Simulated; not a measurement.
Species: Cd42+. Configuration: [He] 2s2 2p1.5 3p0.5 (fractional occupations, a model configuration).

All-electron calculation, scalar-relativistic Kohn-Sham, LDA (Slater exchange, VWN5 correlation), spin-polarised, spherical densities, point nucleus; open shells are filled with parallel spins first (spin-orbit coupling, left out, can overturn this in heavy ions). Program: a radial shooting solver on a logarithmic mesh with Libxc functionals.

Energy parts (Ry):
total: -6660.80685
kinetic: 7046.00862
electron-nucleus: -14006.31751
Hartree: 393.14731
exchange-correlation: -93.64528

Orbitals (lengths in bohr, moments of r in powers of bohr):
| orbital | occ. | eigenvalue (Ry) | <r^4> |
|---|---|---|---|
| 1s up | 1 | -2213.832 | 3.998e-06 |
| 1s down | 1 | -2212.154 | 3.986e-06 |
| 2s up | 1 | -514.8659 | 0.0005620 |
| 2s down | 1 | -512.2445 | 0.0005657 |
| 2p up | 1.5 | -493.0514 | 0.0003745 |
| 2p down | 0 | -489.8969 | 0.0003784 |
| 3s up | 0 | -218.4133 | 0.01348 |
| 3s down | 0 | -216.7949 | 0.01363 |
| 3p up | 0.5 | -211.6566 | 0.01180 |
| 3p down | 0 | -209.9767 | 0.01194 |
| 3d up | 0 | -205.4745 | 0.006904 |
| 3d down | 0 | -203.8129 | 0.006986 |
| 4p up | 0 | -116.7241 | 0.1283 |
| 4p down | 0 | -116.0548 | 0.1309 |
| 4f up | 0 | -112.9314 | 0.05526 |
| 4f down | 0 | -111.9233 | 0.05699 |

The highest occupied level is 3p up at -2879.7 eV. The configuration is held as typed, so some empty levels lie below it. Spin moment in Bohr magnetons: 2. Summed over all electrons, <r^2> = 0.1047 bohr^2, which gives a Langevin (diamagnetic) susceptibility term of -0.0829 x 10^-6 cm^3/mol. The density falls to 0.001 e/bohr^3 at r = 0.69 bohr.

Time and hardware: the run behind this needed 0.1 s (wall time) on one thread (processor not recorded).
